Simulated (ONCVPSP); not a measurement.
## Plane-wave convergence, ONCV potential for Bk

ONCVPSP 4.0.1 input, shortened (lines: element, Z, core and valence counts, functional; n l f; lmax; l rc ep ncon nbas qcut; lloc lpopt rc5 dvloc0; l nproj debl; icmod fcfact rcfact), PBEsol, scalar-relativistic:

```
  Bk 97.00   13    4  -116133      upf
    1    0    2.00
    2    0    2.00
    2    1    6.00
    3    0    2.00
    3    1    6.00
    3    2   10.00
    4    0    2.00
    4    1    6.00
    4    2   10.00
    4    3   14.00
    5    0    2.00
    5    1    6.00
    5    2   10.00
    5    3    9.00
    6    0    2.00
    6    1    6.00
    7    0    2.00
    3
    0    2.45    0.00    4    7    5.20
    1    2.15    0.00    4    8    8.00
    2    2.15    0.45    3    8    5.00
    3    1.70    0.00    4    8   11.40
    4    5    1.55    2.00
    0    2    3.80
    1    2    0.30
    2    1    3.50
    3    2    3.60
    3    2.75    1.35
```

In the p channel the program set the typed energies aside and used -0.874, 0.250 Ha. In the d channel the program set the typed energies aside and used 0.050 Ha.

Question: For each optimised wave give the share of its norm inside rc, the residual kinetic energy above qcut (Ha) and the cutoffs (Ha) for errors of 10, 1, 0.1 and 0.01 mHa per electron.

Answer:

```
         wave  norm inside rc  residual KE  10 mHa  1 mHa  0.1 mHa  0.01 mHa
           6s           0.986      8.2e-07     3.1    8.3     10.4      11.9
           7s           0.112      4.2e-06     2.7    8.3     10.8      13.0
           6p           0.813      1.4e-08    12.4   17.1     20.8      23.9
p projector 2           0.101      2.9e-09    10.3   15.9     20.1      23.5
d projector 1           0.373      1.2e-05     4.3    5.8      7.6      13.6
           5f           0.822      3.2e-07    39.4   46.4     52.2      56.7
f projector 2           0.171      8.4e-07    41.5   49.4     55.5      60.3
```

The occupied waves need 46 Ha and 52 Ha for 1 and 0.1 mHa. Note: no bound ghost flagged; GHOST(+) flagged for s at 67.7 eV, p at 208.7 eV. 2 of 4 tests not solved or not reliable.

The ONCVPSP run behind this took 6.3 s of wall time on one thread (processor not recorded).
